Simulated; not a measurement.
Consider the redistribution: `N=CB[SiH3]` + `[SiH3]Cl` → `[SiH3]BCl` + `N=C[SiH3]`.

Isolated molecules relaxed with PBE0-D4/def2-TZVP; ΔE leaves out vibrations. CCSD(T)/CBS is the MP2 limit (def2-TZVPP, def2-QZVPP) plus CCSD(T) − MP2 in def2-TZVPP, frozen cores. This one scheme is used for every species. DFT in def2-TZVPP. B3LYP here is the variant with VWN-RPA as its local correlation; programs differ in this. HSE06 is defined as in plane-wave codes. Each species was taken in one conformer, which may not be the lowest.

Problem. Is it downhill or uphill in electronic energy at CCSD(T)/CBS, and by how much? (An estimate is asked.)

Solution. The calculation gave: Uphill: ΔE = +0.10 eV.

Problem. What do these levels give: PBE-D4, r2SCAN-D4, B3LYP-D4, HSE06-D4, CAM-B3LYP-D4, PBE-QIDH, revPBE, r2SCANh, CAM-B3LYP, HF/def2-SVP, MP2/def2-SVP, CCSD/def2-SVP? (An estimate is asked.)

Solution. The calculation gave: PBE-D4 0.05, r2SCAN-D4 0.11, B3LYP-D4 0.11, HSE06-D4 0.10, CAM-B3LYP-D4 0.11, PBE-QIDH 0.11, revPBE 0.07, r2SCANh 0.12, CAM-B3LYP 0.11, HF/def2-SVP 0.14, MP2/def2-SVP -0.02, CCSD/def2-SVP -0.02 eV.

Largest T1 diagnostic among the species: 0.014.

From BLYP to BHLYP (50 % exact exchange), in def2-TZVPP and without D4, ΔE moves by +0.08 eV. In def2-TZVPP, CCSD(T) changes the Hartree–Fock value by −0.14 eV (the triples alone add −0.03 eV) and MP2 changes it by −0.11 eV. Leaving LDA and LC-ωPBE aside and taking each functional with its dispersion term where it has one, the values, not all of them listed here, spread over 0.10 eV, from PBE-D4 to BHLYP-D4. LDA lies −0.03 eV from PBE without D4.

Wall-clock times of runs on species here (5 to 10 atoms): CCSD(T)/def2-SVP single point (4 runs), 0.85 to 8 s each; PBE0-D4/def2-TZVP vibrational analysis (4 runs), 13 s to 4 min each. They ran on 2 threads of various AMD EPYC and Arm Neoverse processors (where recorded). Some hosts were shared, and the program was a development build.
